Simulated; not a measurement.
Isoelectronic series with 1 electrons, all held in the configuration 1s1, which need not be the ground one along the series. All-electron calculation, scalar-relativistic Kohn-Sham, r2SCAN, spin-polarised, spherical densities, finite nucleus; open shells are filled with parallel spins first (spin-orbit coupling, left out, can overturn this in heavy ions); meta-GGA in the generalised Kohn-Sham scheme; Fermi nuclear charge, rms radius of each element as measured or else 0.836 A^(1/3) + 0.57 fm. Program: a radial shooting solver on a logarithmic mesh with Libxc functionals. Total energies (hartree) and orbital eigenvalues (hartree) (* marks an orbital that is empty in some or all of the ions):

| ion | E (hartree) | 2s up* | 1s up |
|---|---|---|---|
| Tc42+ | -948.49019 | -227.9491 | -939.2639 |
| Pd45+ | -1089.65226 | -262.9402 | -1079.727 |
| In48+ | -1241.58188 | -300.7323 | -1230.944 |
| Te51+ | -1404.55773 | -341.4140 | -1393.194 |
| Cs54+ | -1578.8950 | -385.0845 | -1566.791 |
| Ce57+ | -1764.9374 | -431.8537 | -1752.075 |
| Pm60+ | -1963.0683 | -481.8441 | -1949.430 |
| Gd63+ | -2173.7006 | -535.1904 | -2159.266 |
| Ho66+ | -2397.3386 | -592.0496 | -2382.086 |
| Yb69+ | -2634.4828 | -652.5882 | -2618.387 |
| Ta72+ | -2885.7502 | -717.0017 | -2868.783 |
| Os75+ | -3151.7811 | -785.5022 | -3133.914 |
| Au78+ | -3433.3405 | -858.3365 | -3414.539 |
| Pb81+ | -3731.2249 | -935.7729 | -3711.451 |
| At84+ | -4046.4134 | -1018.130 | -4025.627 |
| Ra87+ | -4379.7789 | -1105.728 | -4357.933 |

Cost: 16 timed runs behind this needed 0.03 to 0.05 s of wall time each (median 0.03 s), on one thread (processor not recorded).
